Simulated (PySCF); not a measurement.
# Mt(103+): ionisation energy

Mt(103+) [He] 2s2 2p2 [2p1/2^2, M_J = 0] → Mt(104+) [He] 2s2 2p1 [2p1/2^1, M_J = 1/2], as a difference of total energies. Calculation: PySCF 2.14, in an even-tempered Gaussian basis (15 s from 120 bohr⁻², ratio 2.4; 14 p from 160 bohr⁻², ratio 2.4; 5 d from 510 bohr⁻², ratio 2.6; 4 f from 760 bohr⁻², ratio 2.6); the two-component X2C-1e Hamiltonian. Correlated levels: nothing frozen; the 24 highest virtual spinors dropped. "Screened" scales the spin-orbit matrix elements by Boettger's factors to mimic the two-electron term; Breit and QED terms are absent.

| method | ionisation energy (eV) |
| --- | --- |
| GHF (spin-free) | 41234.4 |
| GMP2 (spin-free) | 41235.3 |
| GHF (screened spin-orbit) | 48659.1 |
| GMP2 (screened spin-orbit) | 48661.5 |

Task: How much does correlation contribute at GMP2 (screened spin-orbit)?

Result: 48661.5 − (48659.1) = 2.4 eV, measured against GHF (screened spin-orbit).

For this ion Breit and QED terms and the two-electron picture change, all absent here, outweigh the correlation shift from GHF to GMP2.

The spin-free rows relax to the high-spin LS determinant and lack the spin-orbit shift.

The labels give the starting determinants; with spin-orbit coupling the two ends relaxed to ⟨J²⟩ = 0.00, ⟨L²⟩ = 1.33, ⟨S²⟩ = 1.33 and ⟨J²⟩ = 0.75, ⟨L²⟩ = 2.00, ⟨S²⟩ = 0.75.

For comparison: 48500 ± 500 eV (theoretical estimate listed by NIST; NIST Atomic Spectra Database, ionization energies).
